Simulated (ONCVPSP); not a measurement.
## fermium: variants of one ONCV potential

Base potential:

```json
{
 "Element": "fermium",
 "Generator": "ONCVPSP 4.0.1",
 "Type": "optimised norm-conserving Vanderbilt (ONCV)",
 "Functional": "LDA (Perdew-Zunger)",
 "Relativity": "scalar-relativistic",
 "Frozen core": "[Xe] 4f14 5d10",
 "Valence charge": "22",
 "Reference configuration": "5f12 6s2 6p6 7s2",
 "Partial waves": "6s+7s: rc 2.10 bohr, ncon 3, nbas 8, qcut 6.3 1/bohr, 2 projectors; 6p: rc 1.55 bohr, ncon 3, nbas 6, qcut 6.2 1/bohr, 2 projectors, debl 3.8 Ha; d scattering state at 0.36 Ha: rc 2.20 bohr, ncon 4, nbas 8, qcut 4.3 1/bohr, 2 projectors, debl 2.4 Ha; 5f: rc 1.30 bohr, ncon 4, nbas 8, qcut 10.6 1/bohr, local",
 "Local potential": "the f channel",
 "Core correction": "Teter function, fcfact 2.5, rcfact 1.25"
}
```

In the d channel the program set the typed energies aside and used 0.050, 2.450 Ha.

All-electron outer shells of the reference configuration (LDA (Perdew-Zunger), scalar-relativistic, ld1.x):

```
shell  level (eV)  outermost node (bohr)  outermost maximum (bohr)
   6s      -60.35                   0.66                      1.14
   6p      -25.13                   0.76                      1.39
   5f       -5.13                   0.37                      0.82
   7s       -4.26                   1.50                      3.14
```

Cutoffs, loose and tight: the cutoffs (Ha) at which the residual kinetic energy of the hardest occupied pseudo-wave falls to 1 and 0.1 mHa per electron. They do not see the model core or the augmentation charge, which bear on the density cutoff. Test errors are all-electron minus pseudo excitation energies from the reference, over the configurations 5f12 6s2 6p6 7s1; 5f12 6s2 6p6 7s0; 5f11 6s2 6p6 7s0; 5f11 6s2 6p6 6d1 7s1. A dash means not determined; rows that change the core or the reference have their own tests. The largest error is taken over the tests solved by every variant that gives reliable tests at all: 5f11 6s2 6p6 6d1 7s1; 5f11 6s2 6p6 7s0; 5f12 6s2 6p6 7s0.

A true bound ghost makes a file unfit for plane-wave use even where its test errors are small: the radial tests pick states by their node count and pass the ghost by.

```tsv
change	outcome	cutoff, loose	cutoff, tight	bound ghosts	GHOST(+) flags above zero	largest test error (meV)
base	generated, projector energies reset by the program	57 Ha	147 Ha	s	p, d	-13
all radii but the core radius scaled by about 0.78 (s 1.64, p 1.20, d 1.70, f 1.02 bohr)	generated, projector energies reset by the program	–	–	s	p, d	-14
all radii but the core radius scaled by about 0.84 (s 1.76, p 1.30, d 1.84, f 1.08 bohr)	generated, projector energies reset by the program	201 Ha	237 Ha	s	p, d	-14
all radii but the core radius scaled by about 0.91 (s 1.92, p 1.42, d 2.02, f 1.18 bohr)	generated, projector energies reset by the program	117 Ha	192 Ha	s	p, d	-13
all radii but the core radius scaled by about 1.07 (s 2.24, p 1.66, d 2.36, f 1.40 bohr)	generated, projector energies reset by the program	52 Ha	81 Ha	s	p, d	-13
all radii but the core radius scaled by about 1.11 (s 2.34, p 1.72, d 2.46, f 1.44 bohr)	generated, projector energies reset by the program	51 Ha	59 Ha	s	p, d	-14
all radii but the core radius scaled by about 1.20 (s 2.52, p 1.86, d 2.64, f 1.56 bohr)	generated, projector energies reset by the program	48 Ha	53 Ha	s	p, d	+18
all radii but the core radius scaled by about 1.25 (s 2.62, p 1.94, d 2.76, f 1.62 bohr)	generated, projector energies reset by the program	46 Ha	51 Ha	s	p, d	+24
all radii but the core radius scaled by about 1.33 (s 2.80, p 2.06, d 2.94, f 1.74 bohr)	generated, projector energies reset by the program	44 Ha	48 Ha	s	p, d	-62
```

Reading the sweep of the scale of all radii but the core radius (base = 1) (base included, trends over the rows without a ghost): Bound ghosts are found at 0.78, 0.84, 0.91, 1, 1.07, 1.11, 1.2, 1.25, 1.33. Every judged row has one, so this setting neither creates nor removes them.

Time and hardware: 9 timed runs behind this took 3.9 to 4.7 s of wall time each (median 4.1 s), on one thread (processor not recorded).
